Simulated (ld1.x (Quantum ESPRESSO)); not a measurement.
## Pseudopotential generation for Hf (Z = 72): ultrasoft, LDA (PZ), fully relativistic.

The input file (ld1.x (Quantum ESPRESSO) 7.5):

```
&input
   title='Hf', zed=72., rel=2, dft='PZ', iswitch=3,
   config='[Xe] 4f14 5d2 6s2 6p0', rel_dist='average',
   nld=7, rlderiv=3.35, eminld=-3.0, emaxld=5.0, deld=0.02
 /
 &inputp
   pseudotype=3, tm=.true., lloc=-1, rcloc=0.60,
   nlcc=.true., new_core_ps=.true.,
   which_augfun='PSQ', rmatch_augfun_nc=.true.,
   file_pseudopw='Hf.UPF', file_wfcaegen='ae.wfc', file_wfcncgen='nc.wfc', file_beta='beta', file_chi='chi', file_wfcusgen='us.wfc'
 /
8
6S  1  0   2.00   0.00  2.45  2.95  0.0
6S  1  0   0.00   0.40  2.45  2.95  0.0
6P  2  1   0.00   0.00  2.30  3.10  0.0
6P  2  1   0.00   1.60  2.30  3.10  0.0
5D  3  2   2.00   0.00  2.30  3.10  0.0
5D  3  2   0.00   0.15  2.30  3.10  0.0
4F  4  3  14.00   0.00  0.55  0.65  0.0
4F  4  3   0.00  -0.55  0.55  0.65  0.0
 &test
   configts(1)='4f14 5d2 6s2 6p0'
 /
```

Command:

```bash
ld1.x < Hf.in > Hf.out
```

The program printed (shortened: banner, matrices, multipoles, cross overlaps and the repeated all-electron block are left out):

```
[... start of the log left out ...]
      Integrated core pseudo-charge :  34.05

     Fully relativistic calculation: |psi|^2

     Wfc 6S LC norm =  0.99995955 SC norm =  0.00003879 missing  0.00000167

     Wfc 6P LC norm =  0.99997959 SC norm =  0.00002025 missing  0.00000016

     Wfc 6P LC norm =  0.99998318 SC norm =  0.00001427 missing  0.00000255

     Wfc 5D LC norm =  0.99991169 SC norm =  0.00008830 missing  0.00000001

     Wfc 5D LC norm =  0.99991993 SC norm =  0.00007798 missing  0.00000209

     Wfc 4F LC norm =  0.99915518 SC norm =  0.00084482 missing  0.00000000

     Wfc 4F LC norm =  0.99917623 SC norm =  0.00082377 missing  0.00000001
      Wfc-us  6S rcutus= 2.925  Estimated cut-off energy=     5.23 Ry
      Wfc-us  6S rcutus= 2.925  Estimated cut-off energy=     6.59 Ry
      Wfc-us  6P rcutus= 3.075  Estimated cut-off energy=     7.58 Ry
      Wfc-us  6P rcutus= 3.075  Estimated cut-off energy=     7.40 Ry
      Wfc-us  6P rcutus= 3.075  Estimated cut-off energy=    11.00 Ry
      Wfc-us  6P rcutus= 3.075  Estimated cut-off energy=    10.16 Ry
      Wfc-us  5D rcutus= 3.075  Estimated cut-off energy=    12.29 Ry
      Wfc-us  5D rcutus= 3.075  Estimated cut-off energy=    12.23 Ry
      Wfc-us  5D rcutus= 3.075  Estimated cut-off energy=    16.90 Ry
      Wfc-us  5D rcutus= 3.075  Estimated cut-off energy=    15.60 Ry
      Wfc-us  4F rcutus= 0.653  Estimated cut-off energy=   365.08 Ry
      l=   3 integral=    0.000004812 r(ikk)     0.739584957

 %%%%%%%%%%%%%%%%%%%%%%%%%%%%%%%%%%%%%%%%%%%%%%%%%%%%%%%%%%%%%%%%%%%%%%%%%%%%%%
     Error in routine compute_chi (1):
     chi too large beyond r_c
 %%%%%%%%%%%%%%%%%%%%%%%%%%%%%%%%%%%%%%%%%%%%%%%%%%%%%%%%%%%%%%%%%%%%%%%%%%%%%%

     stopping ...
```

The run stopped because the function χ = (ε − T − V_loc)φ does not vanish beyond the cutoff radius.

The run took about 0.2 s on one core of a shared server CPU.
